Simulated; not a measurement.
Consider the formal hydrolysis of the Si–C bond: `CC(C)(C)C[Si](F)(F)F` + H₂O → `O[Si](F)(F)F` + `CC(C)(C)C`.

Gas-phase electronic energies from the program, PBE0-D4/def2-TZVP geometries. CCSD(T)/CBS adds triple-zeta CCSD(T) − MP2 to the extrapolated MP2 energy (def2 sets, frozen cores). This one scheme is used for every species. Functionals use def2-TZVPP. HSE06 is defined as in plane-wave codes. One conformer a species, not always the lowest.

`CC(C)(C)C[Si](F)(F)F`:

Z-matrix (Å, degrees):
```
C
C 1 1.526
H 1 1.092 2 112.0
H 1 1.094 2 111.2 3 120.6
H 1 1.093 2 110.2 3 -119.9
C 2 1.526 1 109.7 3 58.3
C 2 1.528 1 109.0 3 177.6
C 2 1.541 1 110.6 3 -64.0
H 6 1.093 2 110.2 1 61.7
H 6 1.093 2 111.2 1 -178.8
H 6 1.092 2 112.0 1 -58.2
H 7 1.093 2 110.7 1 -59.8
H 7 1.093 2 111.1 1 -179.7
H 7 1.093 2 111.1 1 60.1
Si 8 1.838 2 120.4 1 61.2
H 8 1.098 2 109.5 1 -176.3
H 8 1.098 2 109.5 1 -61.4
F 15 1.581 8 113.7 2 -60.6
F 15 1.581 8 113.7 2 61.5
F 15 1.581 8 109.4 2 -179.6
```

H₂O:

Cartesian coordinates in Å:
```
O -0.012 -0.349 0.173
H -0.755 0.194 -0.100
H 0.767 0.154 -0.073
```

`O[Si](F)(F)F`:

```xyz
6

O    -0.830    0.732    0.631
Si    0.094   -0.299   -0.180
F     1.340   -0.771    0.655
F     0.651    0.317   -1.515
F    -0.782   -1.548   -0.527
H    -0.474    1.567    0.935
```

`CC(C)(C)C`:

Cartesian coordinates in Å:
```
C 1.289 -0.534 -0.619
C 0.000 0.000 0.000
C 0.340 1.014 1.089
C -0.788 -1.156 0.610
C -0.841 0.676 -1.080
H 1.876 0.275 -1.063
H 1.912 -1.025 0.134
H 1.075 -1.263 -1.405
H -0.567 1.413 1.551
H 0.906 1.856 0.679
H 0.945 0.556 1.877
H -1.720 -0.802 1.061
H -0.209 -1.659 1.389
H -1.045 -1.900 -0.150
H -1.773 1.068 -0.663
H -1.100 -0.030 -1.874
H -0.299 1.510 -1.535
```

```csv
species,HSE06-D4 energy (Eh)
`CC(C)(C)C[Si](F)(F)F`,-785.96575
H₂O,-76.37741
`O[Si](F)(F)F`,-664.79370
`CC(C)(C)C`,-197.58763
```

(1) Work out ΔE.

Largest T1 diagnostic among the species: 0.011.

Results:

(1) ΔE = (-664.79370) + (-197.58763) − (-785.96575) − (-76.37741) = -0.03817 Eh = -100.2 kJ/mol. CCSD(T)/CBS gives -106.5 kJ/mol.

At CCSD(T), def2-SVP lies +5.7 kJ/mol from the extrapolated value and def2-TZVPP −2.8 kJ/mol. In def2-TZVPP, CCSD(T) changes the Hartree–Fock value by +30.7 kJ/mol (the triples alone add +4.4 kJ/mol) and MP2 changes it by +29.9 kJ/mol.

Wall-clock times of runs on species here (3 to 20 atoms): PBE0-D4/def2-TZVPP single point (4 runs), 0.2 to 15 s each on 2 to 4 threads, plus one NVIDIA H100 GPU for 2 of the runs; PBE0-D4/def2-TZVP relaxation (4 runs), 0.8 to 22 s each on 2 to 4 threads, plus one NVIDIA H100 GPU for 2 of the runs; PBE0-D4/def2-TZVP vibrational analysis (2 runs), 0.8 to 46 s each on 2 threads; HSE06-D4/def2-TZVPP single point, 28 s on 2 threads. The processor was AMD EPYC 7R13 (where recorded). Some hosts and some GPUs were shared with other jobs. The program was a development build.
